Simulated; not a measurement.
The same substitution along the group O, S, Se, Te.

Calculated with an electronic-structure code (gas phase, PBE0-D4/def2-TZVP geometries, no zero-point term in ΔE). CCSD(T)/CBS is the MP2 limit (def2-TZVPP, def2-QZVPP) plus CCSD(T) − MP2 in def2-TZVPP, frozen cores. This one scheme is used for every species. DFT in def2-TZVPP. B3LYP here is the variant with VWN-RPA as its local correlation; programs differ in this. def2 core potentials past Kr. For Se, Te outer-core shells are correlated without core-valence functions, which leaves a few kJ/mol of doubt a bond. Scalar relativity is left out up to krypton. One conformer a species, not always the lowest.

```tsv
reaction	B3LYP-D4 (eV)	B2PLYP (eV)	CCSD/CBS(def2) (eV)	PBE0-D4 (eV)
`N=C(O)[SiH3]` + NH₃ → `N=C(N)O` + SiH₄	0.02	0.03	0.09	-0.02
`N=C([SiH3])S` + NH₃ → `N=C(N)S` + SiH₄	-0.03	-0.03	0.05	-0.07
`N=C([SiH3])[SeH]` + NH₃ → `N=C(N)[SeH]` + SiH₄	-0.07	-0.08	0.04	-0.10
`N=C([SiH3])[TeH]` + NH₃ → `N=C(N)[TeH]` + SiH₄	-0.07	-0.08	0.05	-0.10
```

**Question.** Give the CCSD(T)/CBS values in the same order. (Best estimate.)

**Answer.** The calculation gave: 0.12, 0.07, 0.05, 0.05 eV.

Largest T1 diagnostic: 0.014, for `N=C(O)[SiH3]`.

Wall-clock times of runs on species here (4 to 9 atoms): PBE0-D4/def2-TZVPP single point (10 runs), 0.45 to 4 s each; PBE0-D4/def2-TZVP vibrational analysis (8 runs), 7.5 s to 2.5 min each. They ran on 2 to 4 threads of various AMD EPYC, Arm Neoverse and Intel Xeon processors (where recorded). Some hosts were shared, so the times are rough. The program was a development build.
